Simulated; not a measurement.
Consider the formal exchange of groups at a C–B bond: `NCB1C=N1` + `O=C[SeH]` → `NCC(=O)[SeH]` + `B1C=N1`.

Gas-phase electronic energies from the program, PBE0-D4/def2-TZVP geometries. CCSD(T)/CBS is the MP2 limit (def2-TZVPP, def2-QZVPP) plus CCSD(T) − MP2 in def2-TZVPP, frozen cores. This one scheme is used for every species. Functionals use def2-TZVPP. For Se outer-core shells are correlated without core-valence functions, which leaves a few kJ/mol of doubt a bond. Scalar relativity is left out up to krypton. One conformer a species, not always the lowest.

```
  level  ΔE (eV)
 PBE-D4     0.00
ωB97X-V    -0.07
```

Q: What does CCSD(T)/CBS give? (Estimate.)

A: the program gave: -0.07 eV. The listed levels differ from it by 0.07, 0.00 eV.

Largest T1 diagnostic among the species: 0.015.

From PBE to PBE0 (25 % exact exchange), in def2-TZVPP and without D4, ΔE moves by −0.04 eV. The D4 term adds −0.04 eV with B3LYP and −0.02 eV with PBE0; it sums over pairs of atoms, weighted by their polarisabilities, and B3LYP, whose exchange is more repulsive, gets the larger term.

B3LYP here is the variant with VWN-RPA as its local correlation; programs differ in this.

CCSD(T)/CBS has its own doubt, a few kJ/mol and more with outer-core shells, so smaller differences from it don't rank the levels.

Wall-clock times of runs on species here (5 to 10 atoms): PBE-D4/def2-TZVPP single point (4 runs), 0.75 to 6.5 s each on 2 to 4 threads; CCSD(T)/def2-QZVPP single point, 6 min on 2 threads. They ran on various Arm Neoverse and Intel Xeon processors. The hosts were shared with other jobs. The program was a development build.
